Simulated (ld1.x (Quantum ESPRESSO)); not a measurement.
Pseudopotential generation for Ce: PAW, PBE, scalar-relativistic.

The input file (ld1.x (Quantum ESPRESSO) 7.5):

```
&input
   title='Ce', zed=58., rel=1, dft='PBE', iswitch=3,
   config='[Xe] 4f1 5d1 6s0 6p0',
   nld=3, rlderiv=4.25, eminld=-3.0, emaxld=5.0, deld=0.02
 /
 &inputp
   pseudotype=3, lpaw=.true., tm=.true., lloc=-1, rcloc=3.70,
   nlcc=.true., new_core_ps=.true.,
   which_augfun='PSQ', rmatch_augfun_nc=.true.,
   file_pseudopw='Ce.UPF', file_wfcaegen='ae.wfc', file_wfcncgen='nc.wfc', file_beta='beta', file_chi='chi', file_wfcusgen='us.wfc'
 /
6
6S  1  0   0.00   0.00  2.85  3.90  0.0
6S  1  0   0.00   1.40  2.85  3.90  0.0
6P  2  1   0.00   0.00  2.90  3.80  0.0
6P  2  1   0.00   2.15  2.90  3.80  0.0
5D  3  2   1.00   0.00  2.00  2.15  0.0
5D  3  2   0.00   3.15  2.00  2.15  0.0
 &test
   configts(1)='5d1 6s0 6p0'
 /
```

Command:

```bash
ld1.x < Ce.in > Ce.out
```

Output (shortened: banner, matrices, multipoles, cross overlaps and the repeated all-electron block are left out):

```
Program LD1 v.7.5
     --------------------------- All-electron run ----------------------------

     Ce
     scalar relativistic calculation

     atomic number is 58.00
     dft =PBE   lsd =0 sic =0 latt =0  beta=0.20 tr2=1.0E-14
     Exchange-correlation= PBE
                           (   1   4   3   4   0   0   0)
     mesh =1255 r(mesh) = 100.94310 a.u. xmin = -7.00 dx = 0.01250
     1 Ry =  13.60569312 eV, c = 137.03599908

     n l     nl                  e(Ry)          e(Ha)          e(eV)
     1 0     1S 1( 2.00)     -2960.8350     -1480.4175    -40284.2120
     2 0     2S 1( 2.00)      -474.8670      -237.4335     -6460.8940
     2 1     2P 1( 6.00)      -425.3731      -212.6865     -5787.4956
     3 0     3S 1( 2.00)      -102.9983       -51.4992     -1401.3635
     3 1     3P 1( 6.00)       -87.2598       -43.6299     -1187.2299
     4 0     4S 1( 2.00)       -21.5957       -10.7979      -293.8249
     4 1     4P 1( 6.00)       -16.4585        -8.2293      -223.9299
     3 2     3D 1(10.00)       -64.9111       -32.4555      -883.1602
     5 0     5S 1( 2.00)        -3.9228        -1.9614       -53.3724
     5 1     5P 1( 6.00)        -2.6411        -1.3206       -35.9346
     4 2     4D 1(10.00)        -9.0658        -4.5329      -123.3464
     4 3     4F 1( 1.00)        -1.3361        -0.6681       -18.1791
     5 2     5D 1( 1.00)        -1.0918        -0.5459       -14.8545
     6 0     6S 1( 0.00)        -1.0116        -0.5058       -13.7631
     6 1     6P 1( 0.00)        -0.7409        -0.3704       -10.0800

     final scf error:  5.7E-15 reached in  34 iterations

     Etot =  -17719.659619 Ry,   -8859.829810 Ha, -241088.251026 eV

     Ekin =   18782.129317 Ry,    9391.064658 Ha,  255543.887681 eV
     Encl =  -42870.493766 Ry,  -21435.246883 Ha, -583282.782208 eV
     Eh   =    6786.519454 Ry,    3393.259727 Ha,   92335.301067 eV
     Exc  =    -417.814625 Ry,    -208.907312 Ha,   -5684.657568 eV

     normalization and overlap integrals

     s(1S/1S) =  1.000000  <r> =   0.0246  <r2> =    0.0008  r(max) =   0.0158
     s(2S/2S) =  1.000000  <r> =   0.1052  <r2> =    0.0131  r(max) =   0.0887
     s(2P/2P) =  1.000000  <r> =   0.0924  <r2> =    0.0104  r(max) =   0.0717
     s(3S/3S) =  1.000000  <r> =   0.2786  <r2> =    0.0887  r(max) =   0.2534
     s(3P/3P) =  1.000000  <r> =   0.2767  <r2> =    0.0887  r(max) =   0.2502
     s(4S/4S) =  1.000000  <r> =   0.6373  <r2> =    0.4580  r(max) =   0.5928
     s(4P/4P) =  1.000000  <r> =   0.6747  <r2> =    0.5174  r(max) =   0.6154
     s(3D/3D) =  1.000000  <r> =   0.2536  <r2> =    0.0758  r(max) =   0.2049
     s(5S/5S) =  1.000000  <r> =   1.5148  <r2> =    2.5746  r(max) =   1.3697
     s(5P/5P) =  1.000000  <r> =   1.7457  <r2> =    3.4423  r(max) =   1.5520
     s(4D/4D) =  1.000000  <r> =   0.7441  <r2> =    0.6420  r(max) =   0.6551
     s(4F/4F) =  1.000000  <r> =   1.0870  <r2> =    1.5435  r(max) =   0.7061
     s(5D/5D) =  1.000000  <r> =   2.5414  <r2> =    7.4675  r(max) =   2.0690
     s(6S/6S) =  1.000000  <r> =   3.6960  <r2> =   15.2247  r(max) =   3.3688
     s(6P/6P) =  1.000000  <r> =   4.4330  <r2> =   21.9040  r(max) =   4.0636

     ------------------------ End of All-electron run ------------------------

     --------------------- Generating PAW atomic setup --------------------

      Generating local potential from pseudized AE potential:
      Matching radius rcloc =   3.7000

      Local pseudo, rcloc= 3.723 Estimated cut-off energy=     4.49 Ry

      Computing core charge for nlcc:

       r > 2.97 : true rho core
      Core charge pseudized with two Bessel functions
      Integrated core pseudo-charge :   7.14
      Wfc-us  6S rcutus= 3.914  Estimated cut-off energy=     3.12 Ry
      Wfc-us  6S rcutus= 3.914  Estimated cut-off energy=     7.60 Ry
      Wfc-us  6P rcutus= 3.817  Estimated cut-off energy=     5.03 Ry
      Wfc-us  6P rcutus= 3.817  Estimated cut-off energy=    10.88 Ry
      Wfc-us  5D rcutus= 2.148  Estimated cut-off energy=    24.13 Ry
      Wfc-us  5D rcutus= 2.148  Estimated cut-off energy=    41.06 Ry

     Required augmentation: PSQ   radius:    3.900000

     Q pseudized with Bessel functions
     Expected ecutrho=     114.5430 due to l1=  2   l2=  2

     Estimated PAW energy = -418.329563 Ryd

     ------------------- End of pseudopotential generation -------------------

     Computing logarithmic derivative in   4.24536
     Computing logarithmic derivative in   4.24536
     Computing the partial wave expansion
     R is outside the sphere for l=    0 j= 0.00
     R is outside the sphere for l=    0 j= 0.00
     R is outside the sphere for l=    1 j= 0.00
     R is outside the sphere for l=    1 j= 0.00
     R is outside the sphere for l=    2 j= 0.00
     R is outside the sphere for l=    2 j= 0.00

     ---------------------- Testing the pseudopotential ----------------------

     Ce
     scalar relativistic calculation

     atomic number is 58.00   valence charge is  3.00
     dft = SLA  PW   PBX  PBC   lsd =0 sic =0 latt =0  beta=0.20 tr2=1.0E-14
     mesh =1255 r(mesh) = 100.94310 xmin = -7.00 dx = 0.01250

     n l     nl             e AE (Ry)        e PS (Ry)    De AE-PS (Ry)
     3 2     5D   1( 1.00)       -1.09179       -1.09179        0.00000
     1 0     6S   1( 0.00)       -1.01157       -1.01157        0.00000
     2 1     6P   1( 0.00)       -0.74086       -0.74086        0.00000

     eps = 3.3E-17  iter =  3

     Etot =  -17719.659619 Ry,   -8859.829810 Ha, -241088.251026 eV
     Etotps =  -418.329564 Ry,    -209.164782 Ha,   -5691.663666 eV

     Ekin =       5.730306 Ry,       2.865153 Ha,      77.964779 eV
     Encl =      -6.600831 Ry,      -3.300415 Ha,     -89.808880 eV
     Ehrt =       0.355586 Ry,       0.177793 Ha,       4.837996 eV
     Ecxc =    -417.814624 Ry,    -208.907312 Ha,   -5684.657561 eV
     (Ecc =      -5.994057 Ry,      -2.997029 Ha,     -81.553300 eV)

     ---------------------- End of pseudopotential test ----------------------
```

The ghost test of this file was not conclusive. Its overlap operator is not positive definite in a basis up to 400 Ry (lowest eigenvalue s -0.57, p -0.03), so the file is unfit for use: the generalised eigenproblem breaks down once the basis is large enough, and its test numbers describe a broken file.

Generation and configuration tests took about 1.6 s on one core of a shared server CPU.

Transferability test of the new file with ld1.x, input:

```
&input
   title='Ce', zed=58., rel=1, dft='PBE', iswitch=2,
   config='[Xe] 4f1 5d1 6s0 6p0'
 /
 &test
   file_pseudo='Ce.UPF', nconf=8,
   configts(1)='5d1 6s0 6p0',
   configts(2)='5d1 6s2 6p0',
   configts(3)='5d1 6s1 6p0',
   configts(4)='5d1 6s1.5 6p0',
   configts(5)='5d0 6s2 6p0',
   configts(6)='5d2 6s0 6p0',
   configts(7)='5d0 6s2 6p1',
   configts(8)='5d1 6s1 6p1'
 /
```

```bash
ld1.x < Ce.test.in > Ce.test.out
```

Pseudopotential blocks of its output, shortened (energy terms left out):

```
     ---------------------- Testing the pseudopotential ----------------------

     n l     nl             e AE (Ry)        e PS (Ry)    De AE-PS (Ry)
     3 2     5D   1( 1.00)       -1.09179       -1.09179        0.00000
     1 0     6S   1( 0.00)       -1.01157       -1.01157        0.00000
     2 1     6P   1( 0.00)       -0.74086       -0.74086        0.00000

     eps = 3.3E-17  iter =  3

     Etot =  -17719.659619 Ry,   -8859.829810 Ha, -241088.251027 eV
     Etotps =  -418.329564 Ry,    -209.164782 Ha,   -5691.663666 eV

     ---------------------- End of pseudopotential test ----------------------
```

The test run then stopped with an error in new_paw_hamiltonian: “negative rho”.
